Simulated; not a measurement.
Species: C4H2ISe, charge -1, multiplicity 1. It need not be the lowest isomer of its formula. Whether it binds its extra electron was not tested at this geometry. 
Coordinates optimised at B3LYP-D3(BJ)/def2-TZVP:
SMILES: Ic1[c-]c[se]c1
```xyz
8

I      1.8742    -0.8836     0.4669
C     -0.1653    -0.2206     0.0374
C     -1.2567    -1.1099     0.1350
C     -2.3848    -0.4613    -0.1768
Se    -2.1092     1.4716    -0.6511
C     -0.3043     1.0819    -0.3228
H     -3.4160    -0.7816    -0.2214
H      0.4617     1.8337    -0.4249
```
Charge -1, spin multiplicity 1.

Basis-set convergence of Hartree-Fock and CCSD(T) correlation energies (hartree) with the program. Correlated levels leave the core frozen unless marked. No spin-orbit coupling. The frozen core is the preceding noble-gas configuration, with the filled d and f shells of earlier blocks. Past Kr the def2 sets carry scalar-relativistic core potentials.

The Hartree-Fock reference is unstable (checked in the largest basis), which strains HF and MP2. 

```
basis        functions        E(HF)  E(corr, CCSD(T))
-----------  ---------  -----------  ----------------
def2-SVPD          172  -2848.64191          -0.86166
def2-TZVPPD        298  -2849.11310          -1.02804
def2-QZVPPD        507  -2849.16672          -1.09269
```

Extrapolating the two largest sets (X = 3 and 4) as X^-3: E(corr) = (64·(-1.09269) - 27·(-1.02804))/37 = -1.1399 Eh, an estimate of the basis-set limit. The largest set recovers 95.9 % of it, the smallest 75.6 %.
